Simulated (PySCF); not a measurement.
Mapped SMILES: `[CH3:1][Si:2]([CH3:3])([CH3:4])[O:5][GeH2:6][GeH2:7][GeH3:8]`. Each H is labelled by its parent atom.

Geometry: PBE0-D3(BJ)/def2-SVP; GIAO absolute shieldings from PySCF, gas phase, non-relativistic, averaged over equivalent atoms.

At PBE0/pcSseg-1 (295 basis functions, 3.4 min wall time on 1 thread of an Arm Neoverse N1, shared host):
| atoms | σ (ppm) |
| --- | --- |
| C1/C3/C4 | 182.1 |
| Si2 | 329.6 |
| O5 | 300.5 |
| Ge6 | 1379.5 |
| Ge8 | 1645.1 |
| Ge7 | 1671.3 |
| H(Ge6) | 25.74 |
| H(Ge8) | 27.43 |
| H(Ge7) | 27.69 |
| H(C1)/H(C3)/H(C4) | 31.20 |

Predict the values at WP04/pcSseg-1 on the same geometry.

Answers


```tsv
atoms	σ at WP04/pcSseg-1	change
C1/C3/C4	170.5	-11.6
Si2	327.7	-1.9
O5	288.6	-11.9
Ge6	1332.1	-47.4
Ge8	1545.2	-99.9
Ge7	1552.5	-118.8
H(Ge6)	26.70	+0.96
H(Ge8)	28.20	+0.77
H(Ge7)	28.42	+0.73
H(C1)/H(C3)/H(C4)	31.51	+0.31
```

The largest change is at Ge7 (germanium bonded to 2 Ge, 2 H). Cost: 295 basis functions, 3.2 min wall time on 1 thread of an Arm Neoverse N1, shared host.

Relativistic effects, spin–orbit coupling among them, are left out; they matter for Ge and for the light atoms bonded to it.
